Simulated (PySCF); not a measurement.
# Stretching LiAt

Set-up: Li cc-pVDZ, At cc-pVDZ-PP with ECP60; scalar-relativistic core potentials (PySCF 2.14). Energies in eV from Li + At in their ground configurations at the same level. State: ¹Σ⁺ (singlet), closed shell.

All columns are PBE0. A positive dipole means Li(−)At(+).

```
R (Å)  E (eV)  μ (D)  Mulliken charge on Li (basis-dependent)  HOMO (eV)  LUMO (eV)  Mayer bond order  ⟨S²⟩
2.155  -2.902  -5.59                                     0.04      -6.38      -1.37              1.54  0.00
2.255  -3.165  -5.95                                     0.10      -6.26      -1.42              1.45  0.00
2.356  -3.311  -6.33                                     0.16      -6.14      -1.48              1.36  0.00
2.431  -3.363  -6.62                                     0.20      -6.05      -1.53              1.30  0.00
2.506  -3.377  -6.91                                     0.24      -5.97      -1.58              1.24  0.00
2.581  -3.362  -7.21                                     0.28      -5.90      -1.64              1.19  0.00
2.681  -3.305  -7.62                                     0.32      -5.80      -1.72              1.12  0.00
2.807  -3.193  -8.14                                     0.37      -5.68      -1.83              1.05  0.00
2.957  -3.019  -8.77                                     0.42      -5.54      -1.96              0.97  0.00
3.158  -2.754  -9.62                                     0.47      -5.38      -2.15              0.89  0.00
```

A fit through these points gives, at Re = 2.501 Å, μ = -6.89 D and dμ/dR = -3.96 D/Å; the reduced mass is 6.789 u.

Q: How strong is the fundamental in the double-harmonic approximation, I = 42.26·(dμ/dR)²/μred km/mol?

A: I = 42.26·(-3.96)²/6.789 = 97.6 km/mol at PBE0.

Spin–orbit coupling is left out, which matters for elements this heavy, above all for dissociation energies.
